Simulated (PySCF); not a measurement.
Ga(CN)3: computed shieldings and shifts

Ga(CN)3, C3GaN3, point group D3h.

Bonds: Ga1-C2 1.911 Å, Ga1-C4 1.911 Å, Ga1-C6 1.911 Å, C2-N3 1.160 Å, C4-N5 1.160 Å, C6-N7 1.160 Å.

GIAO calculations in PySCF 2.14.0 with density-fitted response routines on the PBE0-D3(BJ)/def2-SVP structure: isolated species, non-relativistic, equivalent atoms averaged; basis pcSseg-1 (pcSseg-2 on Ga).

Problem. Give the isotropic shieldings (ppm) with B3LYP, PBE, PBE0.

Solution. 
```csv
atoms,environment,B3LYP,PBE,PBE0
Ga1,Ga bonded to 3 C,1494,1460,1523
N3/N5/N7,nitrogen bonded to C,-126.6,-116.3,-123.4
C2/C4/C6,"carbon bonded to Ga, N",57.5,61.0,61.0
HOMO–LUMO gap (eV),–,6.10,4.26,6.64
```

Problem. And the chemical shifts, against references computed in the same way?

Solution. 
| atoms | nucleus, reference | B3LYP | PBE | PBE0 |
| --- | --- | --- | --- | --- |
| Ga1 | 71Ga, [Ga(H2O)6]3+ | 305 | 287 | 294 |
| N3/N5/N7 | 15N, NH3 | 390.2 | 381.3 | 389.1 |
| C2/C4/C6 | 13C, TMS | 121.8 | 119.0 | 123.4 |

Problem. Which part of the shielding of Ga1 depends on the functional?

Solution. Diamagnetic: B3LYP 2643, PBE 2644, PBE0 2644 ppm; paramagnetic: B3LYP -1149, PBE -1184, PBE0 -1120 ppm. The diamagnetic part, set mainly by inner electrons, hardly moves; the paramagnetic part goes with low-lying magnetically allowed excitations and carries the spread.

Problem. What couplings does PBE/pcJ-1 (pcSseg-1 on Ga) give?

Solution. 1J(C2,N3) = -3.9, 2J(C2,C4) = 16.1 Hz (averaged over equivalent pairs; isotopes 13C, 15N).

Relativistic effects, spin–orbit coupling among them, are left out; they matter for Ga and for the light atoms bonded to it. Experimental scales use liquid or dissolved standards, which lie at an offset from isolated NH3 (liquid NH3: subtract about 20 ppm). Unscaled 15N shifts of sp2 nitrogen come out 20 to 40 ppm too high even then.

Wall time of the runs with 7 atoms in the input: B3LYP/pcSseg-1 Ga:pcSseg-2 NMR shielding, 36 s; PBE/pcSseg-1 Ga:pcSseg-2 NMR shielding, 53 s; PBE0/pcSseg-1 Ga:pcSseg-2 NMR shielding, 54 s; PBE/pcJ-1 Ga:pcSseg-1 indirect spin-spin coupling, 62 s. They ran on one thread of Intel Xeon at 2.5 GHz. This isn't a like-for-like benchmark. The hosts were shared with other jobs.
